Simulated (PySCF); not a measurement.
Worked example for `C[S](C)->[Cu][Br]` (C2H6BrCuS): ionisation energy to the radical cation

These are calculated values, ωB97X-D3(BJ)/ma-def2-SVP in PySCF (grid level 2) at geometries from BP86-D3(BJ)/def2-SVP. The prefix ma- adds one diffuse s and one diffuse p function on all atoms but H. Zero-point energies come from unscaled GFN2-xTB harmonic frequencies. These were taken at the GFN2-xTB minima.

```
         state       structure        E / Eh
        parent          parent  -4692.010909
radical cation          parent  -4691.687313
radical cation  radical cation  -4691.690070
        parent  radical cation  -4692.007227
```

Zero-point energy of the radical cation less that of the parent: -0.021 eV. 1 Eh = 27.2114 eV.

**Question.** Work out the vertical and adiabatic ionisation energy.

**Answer.** Vertical: (-4691.687313) − (-4692.010909) = 0.323596 Eh = 8.81 eV. Adiabatic: 0.320839 Eh = 8.730 eV, and 8.71 eV with zero-point energy.

**Question.** And the inner reorganisation energy of self-exchange?

**Answer.** The radical cation relaxes by 75.0 meV and the parent by 100.2 meV, so λ = 175 meV.

Caveats: ma-def2-SVP is a small basis, whose errors can reach tens of kJ/mol; spin-orbit coupling is left out of the energies, which matters for open shells on the heavier atoms; atoms from Ga to Kr are treated without relativity.

Run times: 5 timed runs behind this (inputs of 11 atoms) took 11 s to 22 min of wall time each (median 4.9 min), on one thread of Arm Neoverse V2. The hosts were shared with other jobs.
